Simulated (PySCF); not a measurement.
**J couplings in B(NCMe)Me3**

Bonds: B1-N2, B1-C8, B1-C12, B1-C16, N2-C3, C3-C4. C4 carries H5, H6, H7; C8 carries H9, H10, H11; C12 carries H13, H14, H15; C16 carries H17, H18, H19.

Indirect spin–spin couplings were computed at B3LYP/pcJ-1 (spin–dipole term only in couplings to heteroatoms) (PySCF 2.14.0 with density-fitted response routines) on a PBE0-D3(BJ)/def2-SVP structure, for the isolated molecule, without vibrational or relativistic corrections. Couplings are averaged over pairs made equivalent by symmetry, fast rotation or ring inversion, so a value needn't be that of the named pair in this geometry, while other rotamers aren't included; one pair stands for each set, and the list holds those of at least 1.5 Hz over up to four bonds.

Isotopes: 13C, 1H, 11B, 15N.

```csv
pair,bonds,J (Hz)
"B1, N2",1,-3.8
"B1, C8",1,?
"N2, C3",1,-47.7
"C3, C4",1,?
"C4, H5",1,144.4
"C8, H9",1,?
"B1, H9",2,-4.5
"N2, C8",2,-1.9
"C3, H5",2,-10.6
"H5, H6",2,-18.5
"C8, C12",2,?
"H9, H10",2,-13.7
"N2, H5",3,-2.5
"N2, H9",3,?
"C3, C8",3,2.1
"C8, H13",3,4.2
```

Estimate the withheld couplings, with signs.

Answers


- 1J(B1,C8) = 50.8 Hz (bond length 1.626 Å)
- 1J(C3,C4) = 75.4 Hz (bond length 1.447 Å)
- 1J(C8,H9) = 123.3 Hz (bond length 1.103 Å)
- 2J(C8,C12) = 2.1 Hz
- 3J(N2,H9) = -2.9 Hz (mean over equivalent pairs that range from -6.8 to -1.0 Hz in this conformer)

Time and hardware: the B3LYP/pcJ-1 indirect spin-spin coupling run behind this (19 atoms in its input) took 2 min of wall time on one thread of Arm Neoverse V2, with a peak memory of 1.3 GiB. The host was shared with other jobs, which can slow a run.
